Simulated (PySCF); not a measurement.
In(F)2(Cl)(SH2) (ClF2H2InS), SMILES S.[F][In]([Cl])[F] (of its parts, which are bonded in the computed structure), neutral, multiplicity 1.

Geometry optimised at PBE0-D3(BJ)/def2-SVP. The structure was generated by enumeration; whether it is a known compound was not checked. The def2 effective core potentials stand for the cores of In; spin–orbit coupling is left out.

Two levels are set side by side: PBE/def2-TZVP (PySCF) and ωB97X/def2-TZVP (PySCF). Same geometry, gas phase. Differences are taken from unrounded values.

| quantity | PBE |
|---|---|
| orbital gap (eV) | 4.55 |
| highest occupied level (eV) | -7.77 |
| lowest empty level (eV) | -3.22 |
| dipole moment (D) | 3.62 |
| mean polarisability (bohr³) | 68.2 |

These are the PBE values. What does ωB97X give? (The exact figures need the calculation; the answer reports its results.)


```csv
quantity,ωB97X,PBE minus ωB97X
orbital gap (eV),11.42,-6.87
highest occupied level (eV),-11.70,3.94
lowest empty level (eV),-0.29,-2.93
dipole moment (D),3.63,-0.01
mean polarisability (bohr³),63.0,5.1
```

PBE's occupied levels lie high since its potential decays too fast outside the molecule; exact exchange lowers them and widens the gap. PBE's more diffuse valence density responds more strongly to a field. Differences between two approximate levels are no errors against the true value.

Rough cost on one machine, each run with all the roots and properties that it gave: ωB97X against PBE within a factor of 2.
